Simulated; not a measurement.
Values are calculated unless marked as measured or tabulated.
The mean radii <r> (bohr) of the occupied orbitals of an atom or ion are listed with their occupations. Code: a radial shooting solver on a logarithmic mesh with Libxc functionals. Model: Dirac Kohn-Sham, BLYP, spin-unpolarised, spherical densities, finite nucleus; Fermi nuclear charge, rms radius of each element as measured or else 0.836 A^(1/3) + 0.57 fm.

orbital  occ.      <r>
1s1/2       2  0.01281
2s1/2       2  0.05290
2p1/2       2  0.04254
2p3/2       4  0.05333
3s1/2       2   0.1380
3p1/2       2   0.1292
3p3/2       4   0.1486
3d3/2       4   0.1278
3d5/2       6   0.1334
4s1/2       2   0.2987
4p1/2       2   0.2961
4p3/2       4   0.3336
4d3/2       4   0.3286
4d5/2       6   0.3396
4f5/2       6   0.3248
4f7/2       8   0.3301
5s1/2       2   0.6130
5p1/2       2   0.6336
5p3/2       4   0.7118
5d3/2       4   0.7816
5d5/2       6   0.8075
6s1/2       2    1.272
6p1/2       2    1.370
6p3/2       1    1.530
5f5/2       5    1.049

Name the element and its charge. Open shells, if any, fill j = l - 1/2 first.

Answer. Z = 96, curium, charge +8: Cm8+ in [Hg] 5f5 6p3. The 1s radius gives Z: for a bare nucleus <r> = (2 gamma + 1)/(2Z) with gamma = sqrt(1 - (Z/c)^2), 0.01264 bohr for Z = 96, and screening makes it slightly larger (0.01281 here). The occupations add up to 88, and the charge is Z minus that.

Cost: the calculation behind this took 0.24 s (wall time) on one thread (processor not recorded).
